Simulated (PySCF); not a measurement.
PySCF was given this input:
```python
from pyscf import gto, scf, solvent

mol = gto.Mole()
mol.atom = '''
    B    -0.33169512   -0.26876305   -0.22808242
    H    -1.12792963   -0.94802686   -0.76364509
    O    -0.26213846    1.01332706   -0.60980555
    H     0.40272690    1.52262177   -0.14231393
    O     0.50626068   -0.71322713    0.74182176
    H     0.43070059   -1.63157908    0.99024152
'''
mol.basis = '6-31+g*'
mol.verbose = 4
mol.build()

mf = scf.RHF(mol)
mf = mf.PCM()
mf.with_solvent.method = 'SS(V)PE'
mf.with_solvent.eps = 78.3553
mf.kernel()
mf.analyze()
```

Q: What does this run give for the dipole moment, HOMO-LUMO gap, nuclear repulsion energy, number of basis functions?

A: 
- dipole moment: 2.11 D
- HOMO-LUMO gap: 15.43 eV
- nuclear repulsion energy: 67.2947 Eh
- number of basis functions: 60
